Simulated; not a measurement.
Task: Valence configurations of Lr III (all share [Rn]). Method: scalar-relativistic Kohn-Sham, PBEsol, spin-unpolarised, spherical densities, finite nucleus; Fermi nuclear charge, rms radius 5.95 fm (estimated from 0.836 A^(1/3) + 0.57 fm); computed with a radial shooting solver on a logarithmic mesh with Libxc functionals. Order these by energy: 5f13.5 6d0.5 7s1; 5f13 6d1 7s1; 5f13 7s1 7p1; 5f14 7p1; 5f13 7s2; 5f12 6d2 7s1; 5f14 7s1; 5f14 7s0.5 7p0.5; 5f13 6d1 7p1; 5f14 6d1.

Result: From the lowest, in eV above it: 5f14 7s1 0.000; 5f14 6d1 2.771; 5f14 7s0.5 7p0.5 3.367; 5f14 7p1 6.737; 5f13.5 6d0.5 7s1 6.867; 5f13 7s2 12.755; 5f13 6d1 7s1 14.658; 5f13 7s1 7p1 20.274; 5f13 6d1 7p1 21.878; 5f12 6d2 7s1 33.092. NIST lists [Rn] 5f14 7s1 as the ground configuration; this level of theory agrees among the configurations tried. The energies are those of spherical spin-averaged densities, not of single terms.

Cost: 10 timed runs behind this needed 0.24 to 0.27 s of wall time each (median 0.25 s), on one thread of Arm Neoverse N1. The hosts were shared with other jobs, which can slow a run.
